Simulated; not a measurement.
Spin states of [F3Ge]+, started from a rough xTB geometry. Each multiplicity (1, 3) was relaxed separately from this start (or a copy with other small noise):

```xyz
4

F     -1.1095    -1.2761     0.0203
Ge     0.0062     0.0367    -0.0092
F      1.6589    -0.3353    -0.0179
F     -0.5556     1.5748     0.0068
```

Charge 1. Energies are electronic, without zero-point terms. Only these multiplicities were tried. The multiplicity alone is fixed; the spatial state is the one that the search reached.

Q: Which multiplicity is lowest with PBE0/def2-TZVP (unrestricted), and by how much?

A: Singlet < triplet. The singlet lies lowest; the triplet follows 87.4 kcal/mol above it.

```tsv
state	ΔE (kcal/mol)	<S²>	point group	bonding	Hessian
singlet	0.0	0.00	D3h	same bonds	minimum
triplet	87.4	2.01	Cs	same bonds	minimum
```

- singlet: Distances (Å): F1–Ge2 1.649, Ge2–F3 1.649, Ge2–F4 1.649; angles (°): F1–Ge2–F3 120.0, F1–Ge2–F4 120.0, F3–Ge2–F4 120.0.
- triplet: Distances (Å): F1–Ge2 1.817, Ge2–F3 1.678, Ge2–F4 1.817; angles (°): F1–Ge2–F3 110.4, F1–Ge2–F4 66.9, F3–Ge2–F4 110.4.
